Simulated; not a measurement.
Species: the hassium ion Hs+. Configuration: [Rn] 5f14 6d5 7s2. Method: non-relativistic Kohn-Sham, BLYP, spin-unpolarised, spherical densities, point nucleus; relativity is left out, which matters for an element this heavy; computed with a radial shooting solver on a logarithmic mesh with Libxc functionals.

Normalised radial functions P(r) = r R(r), r in bohr:

r	7s
0.00089	0.0135
0.00145	0.0206
0.002362	0.0302
0.003848	0.0411
0.006218	0.0486
0.01013	0.0423
0.0165	0.0075
0.02688	-0.0526
0.04379	-0.0740
0.07077	0.0263
0.1153	0.1042
0.1878	-0.0924
0.306	-0.0502
0.4984	0.2051
0.8055	-0.2028
1.312	-0.1746
2.138	0.4970
3.482	0.5888
5.673	0.1942
9.168	0.0155

7s: eigenvalue -11.463 eV, 6 radial nodes at r = 0.0177, 0.0648, 0.156, 0.328, 0.666, 1.50 bohr, <r> = 3.25 bohr, 90 % of the charge inside 4.68 bohr.

Cost: the calculation behind this took 0.2 s of wall time on one thread (processor not recorded).
